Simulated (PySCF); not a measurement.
CH7ClOSi2, SMILES [SiH2]([Si@@H](O)Cl)C. Atoms are numbered in the order given.

```xyz
12

C      1.6228     0.3011    -2.4307
Si     0.4204    -0.7079    -1.3897
Si     0.1840     0.2601     0.7063
O     -0.1839     1.8605     0.4337
Cl    -1.3743    -0.6872     1.7072
H      1.6941    -0.0946    -3.4558
H      1.2821     1.3470    -2.4830
H      2.6311     0.2910    -1.9876
H      0.8959    -2.1138    -1.2154
H     -0.9348    -0.7442    -2.0151
H      1.3617     0.1436     1.6141
H     -0.2939     2.4320     1.2017
```

Geometry: ωB97X-D3(BJ)/def2-SVP. The structure was generated by enumeration; whether it is a known compound was not checked. Other conformers were not sampled.

All values below come from PySCF with M06-2X/def2-TZVP.

ESP charges are fitted to the potential on shells at 1.4 to 2.0 van der Waals radii. Atomic charges (e):

```tsv
atom	Löwdin	IAO	ESP fit	meta-Löwdin	Mulliken
C1	-0.48	-0.71	-0.63	-0.58	-0.58
Si2	0.17	0.50	0.49	0.40	0.14
Si3	-0.23	0.92	0.26	0.83	0.45
O4	-0.14	-0.81	-0.62	-0.76	-0.55
Cl5	0.19	-0.36	-0.19	-0.33	-0.25
H6	0.13	0.16	0.16	0.13	0.16
H7	0.14	0.16	0.18	0.13	0.17
H8	0.13	0.15	0.17	0.13	0.16
H9	-0.02	-0.12	-0.13	-0.09	-0.01
H10	-0.02	-0.11	-0.10	-0.08	0.00
H11	-0.04	-0.15	-0.04	-0.12	-0.03
H12	0.18	0.37	0.45	0.35	0.33
```

Computed Mayer and Wiberg (Löwdin basis) orders of the bonds:
| bond | Mayer | Wiberg |
|---|---|---|
| C1–Si2 | 0.96 | 1.25 |
| Si2–Si3 | 0.94 | 1.06 |
| Si3–O4 | 1.16 | 1.68 |
| Si3–Cl5 | 1.13 | 1.78 |
| C1–H6 | 0.94 | 0.90 |
| C1–H7 | 0.94 | 0.90 |
| C1–H8 | 0.94 | 0.90 |
| Si2–H9 | 0.96 | 0.92 |
| Si2–H10 | 0.96 | 0.92 |
| Si3–H11 | 0.93 | 0.93 |
| O4–H12 | 0.87 | 1.02 |
